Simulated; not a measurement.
Problem. Isoelectronic series with 60 electrons, all held in the configuration [Xe] 4f4 6s2, which need not be the ground one along the series. All-electron calculation, scalar-relativistic Kohn-Sham, PBE, spin-polarised, spherical densities, point nucleus; open shells are filled with parallel spins first (spin-orbit coupling, left out, can overturn this in heavy ions). Program: a radial shooting solver on a logarithmic mesh with Libxc functionals. Total energies (hartree) and orbital eigenvalues (eV) (* marks an orbital that is empty in some or all of the ions):

ion    E (hartree)   4f down*      4f up    6s down
Nd      -9624.0762    -0.0824    -2.5547    -3.3837
Eu3+   -10841.2716   -52.5760   -56.1314   -26.6654
Dy6+   -12144.1330  -128.7735  -133.0931   -60.6907
Tm9+   -13534.1887  -223.9276  -228.9299  -103.8463
Hf12+  -15013.4061  -336.5265  -342.1712  -155.6111
Re15+  -16584.0812  -465.8137  -472.0759  -215.7756
Pt18+  -18248.8326  -611.3429  -618.2054  -284.2770
Tl21+  -20010.6275  -772.8244  -780.2747  -361.1400
Po24+  -21872.8264  -950.0577  -958.0859  -446.4510
Fr27+  -23839.2451  -1142.897  -1151.496  -540.3466
Th30+  -25914.2376  -1351.234  -1360.396  -643.0089
Np33+  -28102.8037  -1574.981  -1584.701  -754.6658
Cm36+  -30410.7315  -1814.070  -1824.343  -875.5944
Es39+  -32844.7880  -2068.441  -2079.264  -1006.127
No42+  -35412.9779  -2338.043  -2349.411  -1146.663
Db45+  -38124.9043  -2622.824  -2634.734  -1297.681
Rg51+  -44029.7064  -3237.716  -3250.700  -1633.631
Fl54+  -47255.8013  -3567.703  -3581.220  -1820.181

Estimate the row of Hs48+.

Solution. E (hartree) -40992.2838; 4f down* -2922.734; 4f up -2935.182; 6s down -1459.765.

Run times: 19 timed runs behind this took 0.37 to 0.41 s of wall time each (median 0.39 s), on one thread (processor not recorded).
